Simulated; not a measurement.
Consider the ligand exchange at a B–C bond: `BC(B)[SiH3]` + `C=C(O)[SiH3]` → `BOC(=C)[SiH3]` + `BC[SiH3]`.

Gas-phase electronic energies from the program, PBE0-D4/def2-TZVP geometries. CCSD(T)/CBS is the MP2 limit (def2-TZVPP, def2-QZVPP) plus CCSD(T) − MP2 in def2-TZVPP, frozen cores. Functionals use def2-TZVPP. One conformer a species, not always the lowest.

CCSD(T)/CBS gives -1.11 eV.

Q: Another level gave -1.19 eV. Which?
A. HF/def2-TZVPP
B. MP2/def2-TZVPP
C. r2SCAN-D4/def2-TZVPP
D. B2PLYP/def2-TZVPP

A: D. B2PLYP -1.19, MP2/def2-TZVPP -1.12, HF/def2-TZVPP -1.34, r2SCAN-D4 -1.06 eV.

Largest T1 diagnostic among the species: 0.014.

In def2-TZVPP, CCSD(T) changes the Hartree–Fock value by +0.19 eV (the triples alone add +0.03 eV) and MP2 changes it by +0.22 eV.

CCSD(T)/CBS has its own doubt, a few kJ/mol and more with outer-core shells, so smaller differences from it don't rank the levels.

Wall-clock times of runs on species here: CCSD(T)/def2-TZVPP single point (4 runs), 42 s to 2.1 min each. They ran on 2 to 4 threads of various AMD EPYC and Arm Neoverse processors. Shared hosts; development build.
